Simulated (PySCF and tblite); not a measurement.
Conformers and averaged properties: C₄HF₂O₃ (charge -1), numbered as in [O:1]=[CH:2]/[C:3]([F:4])=[C:5](\[F:6])[C:7](=[O:8])[O-:9]

Search: ETKDG and KDG, MMFF94s, GFN2-xTB, 90 starts; geometries at GFN2-xTB. Weights use B3LYP-D3(BJ)/def2-SVP (IEF-PCM, water) energies plus GFN2-xTB zero-point and thermal terms (modes under about 100 cm⁻¹ blended into free rotors). Symmetry numbers and mirror images are counted. Conformers within 2 kcal/mol (GFN2-xTB free energy) were kept, 10 at most. GIAO shieldings: KT2/pcSseg-1 (IEF-PCM, water). Couplings: B3LYP/6-31G* with pcJ-1 on H, F (gas phase; spin-dipole term only for pairs with B, N, F, Si or P). Couplings are for ¹⁹F, ¹H. H–H couplings come out 0.1 to 0.9 Hz lower than with pcJ-1 on all atoms. Shifts are against TMS (¹H), TMS (¹³C) at the same level. Programs: PySCF with density fitting and tblite.

Torsions listed: O1–C2–C3–F4, F6–C5–C7–O8. Of a mirror pair one member is shown.

| conformer | shape | symmetry | E(GFN2) kcal/mol | E(DFT) kcal/mol | G(298.15 K) kcal/mol | weight % |
| --- | --- | --- | --- | --- | --- | --- |
| 1 | 4°, 105° | C1 (pair) | 0.00 | 0.00 | 0.00 | 73.7 |
| 2 | 180°, 103° | C1 (pair) | 0.35 | 0.78 | 0.61 | 26.3 |

Weights (%) against temperature:

```tsv
T (K)	1	2	S(mix) cal/mol/K
100	96.2	3.8	1.70
200	82.9	17.1	2.29
298.15	73.7	26.3	2.52
500	64.1	35.9	2.67
800	58.2	41.8	2.73
```

Averaged shifts at 298.15 K. ¹H: 9.67 (H2, 1H) ppm. ¹³C: 175.8 (C5), 174.0 (C2), 150.5 (C7), 143.5 (C3) ppm.

Averaged couplings (Hz): ³J(H2,F4) 20.0. Computed couplings to fluorine can be off by tens of per cent at such levels.

Coordinates of conformer 1 (Å):

```xyz
10

O    -2.771    0.646    0.971
C    -1.861   -0.003    0.491
C    -0.532    0.457    0.179
F    -0.237    1.740    0.524
C     0.421   -0.253   -0.475
F     0.087   -1.510   -0.844
C     1.995   -0.013   -0.420
O     2.574    0.615   -1.276
O     2.323   -0.606    0.610
H    -2.007   -1.067    0.218
```

Coordinates of conformer 2 (Å):

```xyz
10

O     2.468    0.962   -0.321
C     1.934   -0.016    0.164
C     0.540   -0.367    0.138
F     0.278   -1.546    0.784
C    -0.510    0.253   -0.458
F    -0.264    1.392   -1.120
C    -2.043    0.041   -0.078
O    -2.749   -0.718   -0.703
O    -2.203    0.793    0.885
H     2.541   -0.789    0.686
```

The ion is treated without a counter-ion. Shifts are unscaled: against experiment ¹³C can be off by 15 ppm or more and ¹H by 0.8 ppm.

Search and properties took 3.2 min on 1 thread of AMD EPYC (shared host) (rough), launched as `OMP_NUM_THREADS=1 python ens_run.py task.json out`.


Conformer gaps in def2-SVP on xTB geometries can be 2 kcal/mol too large for S=O, P=O and other polar bonds.